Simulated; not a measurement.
Species: At5+. Configuration: [Xe] 4f14 5d9.75 6s2 6d0.25 (fractional occupations, a model configuration). Method: Dirac Kohn-Sham, PBE, spin-unpolarised, spherical densities, finite nucleus; open shells fill j = l - 1/2 first; Fermi nuclear charge, rms radius 5.5391 fm; computed with a radial shooting solver on a logarithmic mesh with Libxc functionals. Some entries of the table are withheld. Estimate them.

orbital  occ.  eigenvalue (eV)  r(max) (bohr)
1s1/2       2        -95729.97       0.009301
2s1/2       2        -17387.44        0.05456
2p1/2       2        -16732.20        0.03964
2p3/2       4        -14132.44        0.04771
3s1/2       2        -4285.542         0.1536
3p1/2       2        -3986.652         0.1428
3p3/2       4        -3400.592         0.1590
3d3/2       4        -2910.714         0.1231
3d5/2       6        -2787.457         0.1275
4s1/2       2        -1053.359         0.3440
4p1/2       2        -921.8045         0.3409
4p3/2       4        -775.4264         0.3733
4d3/2       4        -561.3859         0.3632
4d5/2       6        -534.0791         0.3728
4f5/2       6              (1)         0.3254
4f7/2       8              (2)         0.3298
5s1/2       2        -242.8574            (3)
5p1/2       2        -195.7139            (4)
5p3/2       4        -165.7072            (5)
5d3/2       4         -98.0133         0.9455
5d5/2    5.75         -93.9391         0.9724
6s1/2       2         -70.0031          1.635
6p1/2       0         -57.0315          1.801
6p3/2       0         -51.7934          1.973
6d3/2    0.25         -35.1141          2.518
6d5/2       0         -34.4553          2.577
5f5/2       0         -33.9081          1.605
5f7/2       0         -33.6502          1.631
7s1/2       0         -32.5190            (6)

Answer. 
(1) 4f5/2 eigenvalue (eV): -255.1814
(2) 4f7/2 eigenvalue (eV): -248.6803
(3) 5s1/2 r(max) (bohr): 0.7369
(4) 5p1/2 r(max) (bohr): 0.7670
(5) 5p3/2 r(max) (bohr): 0.8410
(6) 7s1/2 r(max) (bohr): 3.356

Cost: the calculation behind this took 0.21 s (wall time) on one thread (processor not recorded).
